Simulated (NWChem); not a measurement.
```json
[
 {"": "A", "SMILES": "C1COCCO1", "formula": "C4H8O2", "geometry optimised at": "PBE-D3(BJ)/def2-SVP"},
 {"": "B", "SMILES": "[Ta]([Cl])([Cl])([NH2])=[O]", "formula": "TaNH2OCl2", "geometry optimised at": "PBE0/def2-SVP"},
 {"": "C", "SMILES": "[O]([Ge][Cl])C", "formula": "CH3ClGeO, singlet", "geometry optimised at": "PBE0/def2-SVP"},
 {"": "D", "SMILES": "C1[SiH2]CN=1", "formula": "C2H5NSi", "geometry optimised at": "PBE0/def2-SVP"}
]
```

Rank by dipole moment, lowest first, as NWChem gives it at PBE0/def2-SVP; def2 core potentials past Kr. Flexible species stand in one conformer each, which need not be the lowest.

A (0.00 D), C (1.16 D), D (1.68 D), B (3.78 D)
